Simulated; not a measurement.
Results at the PBE0-D4/def2-TZVP geometry: LUMO energy (B3LYP/def2-TZVPP) -0.26 eV; HOMO–LUMO gap (PBE0/def2-TZVPP) 5.71 eV; LUMO energy (PBE0/def2-TZVPP) -0.04 eV.

Each molecule was computed in one conformer, which needn't be the lowest.

(1) Which molecule gave them?
A. `C[O][Zr]1234([OH])([N](C)C)[C@H]5[C@@H]1[C@@H]2[C@@H]3[C@H]54`
B. `CC[C@@]12[C@H]3[C@H]4[C@H]5[C@@H]1[Hf]4532([CH3])([Cl])[N](C)C`
C. `CC[C@@]12[C@H]3[C@H]4[C@H]5[C@@H]1[Hf]4532([CH3])([Cl])[O]C`
D. `[Cl][Ti]12345678([Cl])([C@H]9[C@@H]1[C@@H]2[C@@H]3[C@H]94)[C@H]1[C@@H]5[C@@H]6[C@@H]7[C@H]18`

Answers

(1) A. The others give `CC[C@@]12[C@H]3[C@H]4[C@H]5[C@@H]1[Hf]4532([CH3])([Cl])[O]C`: -0.90, 6.39, -0.69; `[Cl][Ti]12345678([Cl])([C@H]9[C@@H]1[C@@H]2[C@@H]3[C@H]94)[C@H]1[C@@H]5[C@@H]6[C@@H]7[C@H]18`: -2.65, 4.28, -2.42; `CC[C@@]12[C@H]3[C@H]4[C@H]5[C@@H]1[Hf]4532([CH3])([Cl])[N](C)C`: -0.94, 5.53, -0.73.

B3LYP here is the variant with VWN-RPA as its local correlation; programs differ in this.

Wall-clock times of runs on species here (23 to 31 atoms): PBE0-D4/def2-TZVPP single point (4 runs), 2.2 to 2.8 s each; PBE0-D4/def2-TZVP relaxation (4 runs), 35 to 64 s each. They ran on one NVIDIA H100 GPU, with 11 threads of AMD EPYC 7R13. The hosts were shared with other jobs. The program was a development build.
